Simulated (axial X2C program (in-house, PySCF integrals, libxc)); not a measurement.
Levels of AtCl⁻ by electron attachment to AtCl (EOM-EA-CCSD)

Calculated with an in-house all-electron X2C program for linear molecules (integrals from PySCF): two-component X2C with atomic mean-field Coulomb and Gaunt terms, Gaussian nuclei, basis At dyall-acv3z, Cl dyall-av3z with contracted cores.

R = 2.286 Å (0.920 times 2.485 Å, the PBE0 minimum at charge 0 for the lowest determinant).

Levels of AtCl⁻ obtained by attaching an electron to AtCl:

```
  Ω  binding energy (eV)  above lowest (cm⁻¹)                  attached spinor  one-particle weight
1/2                0.559                    0  51% At pσ, 15% Cl pσ, 12% At dσ                 0.96
1/2               -0.929                12001              81% At sσ, 8% Cl sσ                 0.98
1/2               -1.337                15289             77% At pπ, 14% At pσ                 0.99
3/2               -1.445                16164                        94% At pπ                 0.99
1/2               -1.662                17909             72% At pσ, 15% At pπ                 0.98
1/2               -2.589                25387              81% Cl pσ, 9% At dσ                 0.98
```

**Question.** What is the splitting of the first π pair in the table, and is it regular or inverted?

**Answer.** E(3/2) − E(1/2) = 16164 − 15289 = 875 cm⁻¹ at EOM-EA-CCSD: regular, Ω = 1/2 lower. Splittings at this level can be off by ten to twenty per cent.

Negative binding energies belong to unbound states, resonances or levels that the basis set holds; within some tenths of an eV of zero the sign is not settled.

This point took 20 s on 1 thread of Intel(R) Xeon(R) Platinum 8375C CPU @ 2.90GHz (Ice Lake) (shared host).

Reference electrons by ω block (each with its −ω partner): 1/2: 30, 3/2: 15, 5/2: 5, 7/2: 1. 14 electrons of AtCl correlated (inner shells frozen), 92 natural virtual spinors (a truncated set); levels can be off by some tenths of an eV. Roots sought by Ω: (1/2: 5, 3/2: 4, 5/2: 2, 7/2: 1); rows need 60 % one-particle weight and stop where some Ω has no more roots. Missing are any skipped roots, higher Ω and states of a further excitation; these come out far too high here and may in truth be low or lowest. T1 of the reference 0.009 (Lee–Taylor). Number of frozen shells: At 5 s, 4 p, 3 d, 1 f; Cl 2 s, 1 p.
